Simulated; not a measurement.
Abridged output of a molecular run:

```
Functional definition: HF
1753 factors; integrals over basis functions are off by at most 1.1e-3 eV
mean field evaluation 1: about -20416.0286 eV, gradient 4.8e1 eV
mean field evaluation 2: about -20416.3377 eV, gradient 4.8e1 eV
mean field evaluation 4: about -20421.3608 eV, gradient 4.5e0 eV
mean field evaluation 8: about -20421.4376 eV, gradient 2.0e-1 eV
mean field -20421.43771940 eV, -750.4739940402 hartree, gradient 2.3e-6 eV, S^2 0.000000; 0 other end points of the search recorded, 0 dependent functions left out
13 core orbitals not correlated: weight in the atoms' cores, before any rotation towards them, 1.000 or more for the frozen orbitals, at most 0.000 for the correlated occupied ones
reference -20421.43771940 eV, -750.4739940402 hartree; 16, 16 occupied and 274, 274 virtual orbitals, 1753 factors
second order -23.99197153 eV of doubles, -0.00000000 eV of singles
cycle   1  -24.69817583 eV  change   -7.1e-1 eV  update   1.1e-1
cycle   2  -25.34772521 eV  change   -6.5e-1 eV  update   3.1e-2
cycle   3  -25.47024946 eV  change   -1.2e-1 eV  update   1.5e-2
cycle   4  -25.45735110 eV  change    1.3e-2 eV  update   3.4e-3
cycle   5  -25.45701898 eV  change    3.3e-4 eV  update   1.6e-3
cycle   6  -25.45744430 eV  change   -4.3e-4 eV  update   4.7e-4
cycle   7  -25.45719078 eV  change    2.5e-4 eV  update   1.9e-4
cycle   8  -25.45716155 eV  change    2.9e-5 eV  update   6.1e-5
cycle   9  -25.45718509 eV  change   -2.4e-5 eV  update   2.1e-5
perturbative correction -0.92473815 eV, -0.0339835002 hartree
Total energy: -20447.81964263 eV, -751.4435118367 hartree
```

Its atoms:

Cartesian coordinates in Å:
```
C -0.376 -1.132 -1.017
N 0.077 0.042 -0.275
Si 1.771 0.384 -0.356
Si -1.023 0.863 0.759
O -1.180 0.249 2.281
H -1.467 -1.134 -1.104
H -0.074 -2.071 -0.538
H 0.028 -1.132 -2.035
H 2.177 0.583 -1.775
H 2.042 1.607 0.437
H 2.584 -0.746 0.177
H -0.526 2.238 0.970
H -2.347 0.805 0.081
H -1.685 -0.556 2.394
```

Task: Which basis set was used?
A. def2-TZVPPD
B. def2-TZVPP
C. def2-SVPD
D. def2-SVP

Result: B. It gives 303 functions.

Task: Write the keys of the input that set method, charge and spin (a neutral closed shell needs none for the last two).

Result: 
```yaml
correlation: {method: ccsd_t}
```

Wall-clock time of a run on this molecule (14 atoms): CCSD(T)/def2-TZVPP single point, 11 s. It ran on one NVIDIA H100 GPU, with 2 threads of AMD EPYC 7R13. The host and GPU were shared, and the program was a development build.
